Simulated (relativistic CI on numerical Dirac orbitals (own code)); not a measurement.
What each ingredient does to the levels of Fl LV

Base calculation: Dirac-Coulomb-Breit CI, separate exchange-only KLI orbitals for each configuration, a model potential for QED, unscaled Slater integrals.

Configuration list (outside the closed core [Ar] 3d10 4s2): 4p6.4d10.4f14, 4p6.4d10.4f13.5s, 4p6.4d10.4f12.5s2, 4p6.4d10.4f13.5p, 4p6.4d10.4f12.5s.5p, 4p6.4d9.4f14.5s, 4p6.4d9.4f13.5s2, 4p6.4d10.4f13.5d, 4p6.4d10.4f12.5s.5d, 4p6.4d10.4f12.5p2, 4p6.4d9.4f13.5s.5p, 4p6.4d9.4f14.5p, 4p6.4d10.4f13.5f, 4p6.4d10.4f12.5p.5d, 4p6.4d8.4f14.5s2, 4p6.4d10.4f13.6s, 4p6.4d10.4f13.5g, 4p6.4d9.4f13.5s.5d, 4p6.4d9.4f13.5p2, 4p6.4d10.4f12.5d2, 4p5.4d10.4f13.5s2, 4p6.4d9.4f14.5d, 4p6.4d10.4f13.6p, 4p6.4d8.4f14.5s.5p, 4p5.4d10.4f14.5s, 4p6.4d9.4f13.5p.5d, 4p6.4d10.4f13.6d, 4p5.4d10.4f13.5s.5p, 4p6.4d9.4f14.5f, 4p6.4d10.4f13.6f, 4p6.4d8.4f14.5s.5d, 4p6.4d8.4f14.5p2, 4p6.4d9.4f13.5d2, 4p5.4d9.4f14.5s2, 4p6.4d10.4f13.7s, 4p6.4d9.4f14.6s. Levels of other configurations are missing.

Variants: (1) only the first 3 configurations. Shifts of the energy above 4p6.4d10.4f14 1S_0, in eV, for the lowest level and the first level of each name with at least 55 % of one term (blank where a level changes its place among those of its configuration and J or its character, or is not in the variant):

```tsv
Level	Base	Δ(1)
4p6.4d10.4f14 1S_0	0.000	0.000
4p6.4d10.4f13.5s 3F°_4	423.549	+0.365
4p6.4d10.4f13.5s 3F°_2	465.428	+0.438
4p6.4d10.4f13.5p 3D_3	542.234	
4p6.4d10.4f13.5p 3G_3	584.215	
4p6.4d10.4f12.5s2 3H_6	860.075	+1.403
4p6.4d10.4f12.5s2 3F_4	862.166	+1.628
4p6.4d10.4f13.5p 3G_5	863.316	
4p6.4d10.4f13.5p 3F_4	868.081	
4p6.4d10.4f12.5s2 3H_5	900.937	+1.395
4p6.4d10.4f13.5p 3D_1	902.786	
4p6.4d10.4f12.5s2 3F_3	904.526	+1.596
4p6.4d10.4f12.5s2 3P_2	912.033	+1.822
4p6.4d10.4f12.5s2 1I_6	913.453	+1.483
```

At this charge energies of transitions that change n are usually good to better than 1 %, and those within a shell (Δn = 0) to a few per cent.

Ionisation energy from the two ground configurations alone: base 3251.44 eV.

LS names give the leading component of a level, which can be under half, so a name can repeat, a term be missing and a line seem to break the LS rules.

Run times: of two timed runs behind this, the shorter took 0.13 s of wall time and the longer 5.1 s, on one thread (processor not recorded).
